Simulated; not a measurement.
Computed with an electronic-structure code on PBE0-D4/def2-TZVP structures; ΔE is electronic, products minus reactants. CBS: MP2 limit from def2 TZ/QZ plus the TZ coupled-cluster correction, frozen cores. DFT in def2-TZVPP. def2 core potentials past Kr. For Sn outer-core shells are correlated without core-valence functions, which leaves a few kJ/mol of doubt a bond. One conformer a species, not always the lowest.

Reaction (cleavage of the Si–Sn bond): `F[SiH2][SnH]1[CH2][S]1` + `C[SiH2]N` → `C[SiH2]N[SiH2]F` + `[CH2]1[S][SnH2]1`

```csv
species,ωB97X-V energy (Eh)
`F[SiH2][SnH]1[CH2][S]1`,-1042.89687
`C[SiH2]N`,-386.57160
`C[SiH2]N[SiH2]F`,-776.58532
`[CH2]1[S][SnH2]1`,-652.90531
```

(1) Work out ΔE.

Largest T1 diagnostic among the species: 0.014.

## Answers

(1) ΔE = (-776.58532) + (-652.90531) − (-1042.89687) − (-386.57160) = -0.02216 Eh = -58.2 kJ/mol. CCSD(T)/CBS gives -53.3 kJ/mol.

In def2-TZVPP, CCSD(T) changes the Hartree–Fock value by +12.6 kJ/mol (the triples alone add +2.3 kJ/mol) and MP2 changes it by +14.9 kJ/mol. From PBE to PBE0 (25 % exact exchange), in def2-TZVPP and without D4, ΔE moves by −8.1 kJ/mol.

Wall times of runs on species here (7 to 13 atoms): PBE0-D4/def2-TZVPP single point (4 runs), 2.5 to 5.5 s each; PBE0-D4/def2-TZVP vibrational analysis (3 runs), 96 s to 3 min each. They ran on 2 to 4 threads of Arm Neoverse N1 or Arm Neoverse V1 (where recorded). Some hosts were shared, and the program was a development build.
